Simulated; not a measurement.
Reactions of C$_{2}$H$_{7}$BFGa (`[BH2][GaH][CH2]CF`).

Calculated with an electronic-structure code (gas phase, PBE0-D4/def2-TZVP geometries, no zero-point term in ΔE). CCSD(T)/CBS adds triple-zeta CCSD(T) − MP2 to the extrapolated MP2 energy (def2 sets, frozen cores). This one scheme is used for every species. Functionals use def2-TZVPP. B3LYP here is the variant with VWN-RPA as its local correlation; programs differ in this. For Ga, Se outer-core shells are correlated without core-valence functions, which leaves a few kJ/mol of doubt a bond. Scalar relativity is left out up to krypton. Each species was taken in one conformer, which may not be the lowest.

```tsv
reaction	CCSD(T)/CBS(def2) (eV)
`[BH2][GaH][CH2]CF` → `C[BH][Ga]([CH3])[F]`	-2.44
`[BH2][GaH][CH2]CF` + SiH₄ → `[BH2][GaH][SiH3]` + `CCF`	-0.27
`[BH2][GaH][CH2]CF` + `F[SiH3]` → `[BH2][GaH][CH2][SiH2]F` + `CF`	-0.50
`[BH2][GaH][CH2]CF` + `CF` → `[BH2][GaH][CH3]` + `FCCF`	?
`[BH2][GaH][CH2]CF` + `CCO` → `[BH2][GaH][O]CC` + `CCF`	-0.78
`[BH2][GaH][CH2]CF` + `C[SiH3]` → `[BH2][GaH][SiH2]C` + `CCF`	-0.23
`[BH2][GaH][CH2]CF` + `OC[SeH]` → `OC[Se]CF` + `[BH2][GaH][CH3]`	0.06
`[BH2][GaH][CH2]CF` + HCl → `FCCCl` + `[BH2][GaH2]`	?
```

(1) Fill in the missing values. (An estimate is asked.)

Largest T1 diagnostic: 0.014, for `[BH2][GaH][O]CC`.

Answers

(1) Computed: `[BH2][GaH][CH2]CF` + `CF` → `[BH2][GaH][CH3]` + `FCCF`: -0.02 eV; `[BH2][GaH][CH2]CF` + HCl → `FCCCl` + `[BH2][GaH2]`: +0.66 eV.

Wall-clock times of runs on species here (2 to 13 atoms): PBE0-D4/def2-TZVPP single point (19 runs), 0.2 to 5.5 s each on 2 to 4 threads, plus one NVIDIA H100 GPU for one of the runs; PBE0-D4/def2-TZVP vibrational analysis (13 runs), 1.5 s to 2.3 min each on 2 to 4 threads. They ran on various AMD EPYC, Arm Neoverse and Intel Xeon processors (where recorded). Some hosts and some GPUs were shared, and the program was a development build.
